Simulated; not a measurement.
U+, configuration [Rn] 5f3 7s2. Method: Dirac Kohn-Sham, LDA (Slater exchange, Perdew-Wang correlation), spin-unpolarised, spherical densities, point nucleus; open shells are shared between the two j in proportion to 2j + 1; computed with a radial shooting solver on a logarithmic mesh with Libxc functionals.

Unscreened Slater integrals over Kohn-Sham orbitals (eV). Large and small components are both included.

\begin{tabular}{lr}
integral & value \\ \hline
F0(7s1/2,7s1/2) & 6.6766 \\
F0(7s1/2,5f7/2) & 8.2915 \\
G3(7s1/2,5f7/2) & 0.68486 \\
F0(7s1/2,5f5/2) & 8.3194 \\
G3(7s1/2,5f5/2) & 0.64192 \\
F0(7s1/2,6p3/2) & 8.0666 \\
G1(7s1/2,6p3/2) & 0.99380 \\
F0(5f7/2,5f7/2) & 16.815 \\
F2(5f7/2,5f7/2) & 8.1702 \\
F4(5f7/2,5f7/2) & 5.2595 \\
F6(5f7/2,5f7/2) & 3.8330 \\
F0(5f7/2,5f5/2) & 17.056 \\
F2(5f7/2,5f5/2) & 8.2980 \\
F4(5f7/2,5f5/2) & 5.3458 \\
G2(5f7/2,5f5/2) & 8.2896 \\
G4(5f7/2,5f5/2) & 5.3415 \\
G6(5f7/2,5f5/2) & 3.8944 \\
F0(5f7/2,6p3/2) & 14.278 \\
F2(5f7/2,6p3/2) & 6.5477 \\
G2(5f7/2,6p3/2) & 4.7148 \\
G4(5f7/2,6p3/2) & 3.4091 \\
F0(5f5/2,5f5/2) & 17.306 \\
F2(5f5/2,5f5/2) & 8.4368 \\
F4(5f5/2,5f5/2) & 5.4407 \\
F0(5f5/2,6p3/2) & 14.413 \\
F2(5f5/2,6p3/2) & 6.5327 \\
G2(5f5/2,6p3/2) & 4.5932 \\
G4(5f5/2,6p3/2) & 3.3390 \\
F0(6p3/2,6p3/2) & 13.045 \\
F2(6p3/2,6p3/2) & 7.1216 \\
\end{tabular}

Timing: the run behind this took 0.3 s on one thread (processor not recorded).
